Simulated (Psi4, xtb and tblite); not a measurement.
Two geometries of triphenyltriazine, SMILES c1ccc(-c2nc(-c3ccccc3)nc(-c3ccccc3)n2)cc1, singlet, relaxed at GFN2-xTB with one dihedral held; other torsions can differ between them too.

Structure A

```
39

C     -1.6522     5.2712    -0.3270
C     -2.5283     4.3046     0.1417
C     -2.1288     2.9841     0.2139
C     -0.8442     2.6227    -0.1851
C     -0.4131     1.2271    -0.0922
N     -1.3526     0.2896    -0.0197
C     -0.9177    -0.9655     0.0520
C     -1.9152    -2.0334     0.1258
C     -3.2727    -1.7286     0.0460
C     -4.2127    -2.7384     0.1144
C     -3.8085    -4.0561     0.2631
C     -2.4592    -4.3641     0.3433
C     -1.5138    -3.3593     0.2750
N      0.3674    -1.3074     0.0584
C      1.2386    -0.3057    -0.0206
C      2.6650    -0.6315    -0.0171
C      3.6148     0.3883    -0.0224
C      4.9609     0.0789    -0.0180
C      5.3701    -1.2457    -0.0086
C      4.4290    -2.2636    -0.0032
C      3.0812    -1.9612    -0.0071
N      0.8922     0.9760    -0.1040
C      0.0364     3.5983    -0.6461
C     -0.3715     4.9161    -0.7210
H     -1.9673     6.3030    -0.3837
H     -3.5241     4.5845     0.4533
H     -2.7961     2.2181     0.5773
H     -3.5673    -0.6977    -0.0730
H     -5.2646    -2.5010     0.0512
H     -4.5458    -4.8439     0.3161
H     -2.1469    -5.3917     0.4593
H     -0.4597    -3.5795     0.3370
H      3.2767     1.4127    -0.0263
H      5.6961     0.8703    -0.0213
H      6.4236    -1.4850    -0.0051
H      4.7504    -3.2948     0.0041
H      2.3345    -2.7397    -0.0044
H      1.0296     3.3035    -0.9473
H      0.3094     5.6716    -1.0851
```

Structure B

```
39

C     -1.5824     5.2848    -0.3683
C     -2.0178     4.5174     0.6993
C     -1.6575     3.1851     0.7886
C     -0.8619     2.6144    -0.1976
C     -0.4284     1.2129    -0.0773
N     -1.3656     0.2769    -0.0159
C     -0.9249    -0.9782     0.0611
C     -1.9182    -2.0493     0.1293
C     -3.2774    -1.7424     0.0961
C     -4.2150    -2.7547     0.1614
C     -3.8067    -4.0759     0.2604
C     -2.4557    -4.3856     0.2939
C     -1.5124    -3.3787     0.2286
N      0.3617    -1.3120     0.0747
C      1.2292    -0.3081    -0.0087
C      2.6566    -0.6258    -0.0094
C      3.5988     0.3993    -0.0751
C      4.9469     0.0982    -0.0763
C      5.3651    -1.2221    -0.0120
C      4.4313    -2.2448     0.0537
C      3.0815    -1.9514     0.0551
N      0.8759     0.9734    -0.0972
C     -0.4019     3.3932    -1.2528
C     -0.7763     4.7212    -1.3438
H     -1.8671     6.3246    -0.4375
H     -2.6360     4.9596     1.4668
H     -1.9955     2.5772     1.6146
H     -3.5737    -0.7080     0.0179
H     -5.2682    -2.5165     0.1352
H     -4.5422    -4.8656     0.3114
H     -2.1406    -5.4159     0.3709
H     -0.4570    -3.6000     0.2536
H      3.2521     1.4198    -0.1231
H      5.6767     0.8929    -0.1270
H      6.4201    -1.4546    -0.0131
H      4.7600    -3.2725     0.1038
H      2.3403    -2.7334     0.1051
H      0.2366     2.9478    -2.0009
H     -0.4315     5.3213    -2.1732
```

Which is lower in energy at the level B3LYP-D3(BJ)/def2-SVP // GFN2-xTB (Psi4), and by how much?

A is lower, by 4.93 kcal/mol (dihedral N6–C5–C4–C3: 20° in A, 60° in B).

E(B) − E(A) in kcal/mol at the other levels, on the same two geometries: GFN2-xTB (xtb and tblite) 2.78; B3LYP/def2-SVP // GFN2-xTB (Psi4) 4.61; PBE/def2-SVP // GFN2-xTB (Psi4) 4.90; PBE-D3(BJ)/def2-SVP // GFN2-xTB (Psi4) 5.11.
